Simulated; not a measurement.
Exchange energies: the exact (Fock) value of the Kohn-Sham orbitals and density-functional approximations, in hartree. Species: No2+ [Rn] 5f14; Po55+ [Ar] 3d10 4s1. Calculated with a radial shooting solver on a logarithmic mesh with Libxc functionals: non-relativistic Kohn-Sham, r2SCAN, spin-polarised, spherical densities, point nucleus; meta-GGA in the generalised Kohn-Sham scheme. Every spin shell is full or empty, so the densities are truly spherical. Functionals are evaluated on that one density, not self-consistently.

| functional | No2+ | Po55+ |
|---|---|---|
| exact | -511.601 | -256.640 |
| LDA | -494.34 | -243.18 |
| RPBE | -510.54 | -255.71 |
| PW91 | -511.92 | -256.06 |
| PW86 | -509.34 | -255.57 |
| OPTX | -522.90 | -259.71 |
| G96 | -514.18 | -257.19 |
| EV93 | -508.83 | -256.05 |
| APBE | -512.73 | -256.92 |
| MS2 | -508.26 | -254.59 |
| TASK | -503.29 | -251.40 |
| MVS | -511.91 | -256.36 |

Run times: of two timed runs behind this, the shorter took 0.2 s of wall time and the longer 0.47 s, on one thread (processor not recorded).
